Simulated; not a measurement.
All-electron atom: Cf in [Rn] 5f9.5 7s2 7p0.5 (fractional occupations, a model configuration).

Method: scalar-relativistic Kohn-Sham, PBEsol, spin-unpolarised, spherical densities, point nucleus; computed with a radial shooting solver on a logarithmic mesh with Libxc functionals.

Energy parts (eV):
total: -896286.66
kinetic: 1088583.79
electron-nucleus: -2300773.28
Hartree: 330118.96
exchange-correlation: -14216.13

Orbitals (lengths in bohr, moments of r in powers of bohr):
| orbital | occ. | eigenvalue (eV) | <r^2> |
|---|---|---|---|
| 1s | 2 | -135797.2 | 0.0002170 |
| 2s | 2 | -26027.19 | 0.003217 |
| 2p | 6 | -21066.99 | 0.002992 |
| 3s | 2 | -6704.139 | 0.02064 |
| 3p | 6 | -5349.128 | 0.02279 |
| 3d | 10 | -4295.810 | 0.01909 |
| 4s | 2 | -1771.679 | 0.09400 |
| 4p | 6 | -1330.801 | 0.1120 |
| 4d | 10 | -929.9024 | 0.1212 |
| 4f | 14 | -519.2056 | 0.1159 |
| 5s | 2 | -406.4965 | 0.3871 |
| 5p | 6 | -266.0728 | 0.4990 |
| 5d | 10 | -130.2641 | 0.6776 |
| 5f | 9.5 | -7.5031 | 1.694 |
| 6s | 2 | -59.6513 | 1.873 |
| 6p | 6 | -26.9975 | 3.030 |
| 7s | 2 | -5.0943 | 15.64 |
| 7p | 0.5 | -1.4288 | 38.19 |

The highest occupied level is 7p at -1.429 eV. The density falls to 0.001 e/bohr^3 at r = 5.23 bohr. Summed over all electrons, <r^2> = 103.0 bohr^2, which gives a Langevin (diamagnetic) susceptibility term of -81.6 x 10^-6 cm^3/mol.

Timing: the run behind this took 0.29 s on one thread (processor not recorded).
